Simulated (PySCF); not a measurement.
**The 46-electron isoelectronic series, spin-free X2C**

Calculated with PySCF 2.14 from differences of total energies of unrestricted determinants, without spin-orbit coupling. Each ion has its own even-tempered basis scaled to its charge (18s14p8d4f3g for the first); frozen: [Ar] 3d10. Ionisation energies in eV.

```tsv
ion	configuration	UHF	MP2 (outer shells)	LDA	PBE	PBE0	r2SCAN	NIST (with spin-orbit, Breit and QED)
Db⁵⁹⁺	[Kr] 4d10 (1S)	4020.8	4021.3	4020.2	4020.2	4021.0	4021.8	3975 ± 7 (t)
Sg⁶⁰⁺	[Kr] 4d10 (1S)	4142.4	4142.9	4141.7	4141.8	4142.6	4143.4	4095 ± 10 (t)
Bh⁶¹⁺	[Kr] 4d10 (1S)	4266.7	4267.2	4266.0	4266.1	4266.8	4267.7	4216 ± 12 (t)
Hs⁶²⁺	[Kr] 4d10 (1S)	4391.9	4392.4	4391.2	4391.3	4392.1	4393.0	4339 ± 15 (t)
Mt⁶³⁺	[Kr] 4d10 (1S)	4520.0	4520.5	4519.3	4519.3	4520.1	4521.0	4464 ± 19 (t)
```

Each ion has its own basis, which adds noise of up to about 0.1 % along the series.

NIST values marked (s) are semi-empirical, (t) theoretical. Open shells are high-spin determinants of the terms that Hund's rules give.

Spin-orbit coupling of the open shells is absent from the calculated values and included in NIST's; it grows fast with Z.
